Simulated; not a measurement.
Results of a calculation; reference values are marked as such.
Species: Pu XC. Configuration: [He] 2s2 2p1.

Code: a radial shooting solver on a logarithmic mesh with Libxc functionals. Model: scalar-relativistic Kohn-Sham, PBEsol, spin-polarised, spherical densities, finite nucleus; open shells are filled with parallel spins first (spin-orbit coupling, left out, can overturn this in heavy ions); Fermi nuclear charge, rms radius 5.8948 fm.

Energy parts (hartree):
| part | energy |
|---|---|
| total | -13770.4040 |
| kinetic | 18221.2964 |
| electron-nucleus | -32255.5108 |
| Hartree | 370.0332 |
| exchange-correlation | -106.2229 |

Orbitals (lengths in bohr, moments of r in powers of bohr; r(max) is where P^2 peaks):
[
 {"orbital": "1s up", "occ.": "1", "eigenvalue (hartree)": "-4933.509", "<r^4>": "1.722e-07", "<1/r>": "127.6", "r(max)": "0.007810", "<r^2>": "0.0002449"},
 {"orbital": "1s down", "occ.": "1", "eigenvalue (hartree)": "-4932.445", "<r^4>": "1.720e-07", "<1/r>": "127.7", "r(max)": "0.007808", "<r^2>": "0.0002448"},
 {"orbital": "2s up", "occ.": "1", "eigenvalue (hartree)": "-1236.860", "<r^4>": "0.00002047", "<1/r>": "31.15", "r(max)": "0.04583", "<r^2>": "0.003441"},
 {"orbital": "2s down", "occ.": "1", "eigenvalue (hartree)": "-1234.783", "<r^4>": "0.00002054", "<1/r>": "31.12", "r(max)": "0.04585", "<r^2>": "0.003446"},
 {"orbital": "2p up", "occ.": "1", "eigenvalue (hartree)": "-1093.695", "<r^4>": "0.00001789", "<1/r>": "25.75", "r(max)": "0.03897", "<r^2>": "0.003026"},
 {"orbital": "2p down", "occ.": "0", "eigenvalue (hartree)": "-1091.375", "<r^4>": "0.00001797", "<1/r>": "25.73", "r(max)": "0.03900", "<r^2>": "0.003032"}
]

The highest occupied level is 2p up at -29761 eV. The density falls to 0.001 e/bohr^3 at r = 0.23 bohr. The electron density at the nucleus is 7.782e+06 e/bohr^3 (large components only). For comparison, the ionisation energy in NIST's Atomic Spectra Database is 33400 eV (theoretical). In exact Kohn-Sham theory the highest level is minus the ionisation energy; the functional's error, spin-orbit coupling or QED terms that a run lacks, the filling of open shells and the uncertainty of a tabulated value can all part the two.

Time and hardware: the run behind this took 0.06 s (wall time) on one thread (processor not recorded).
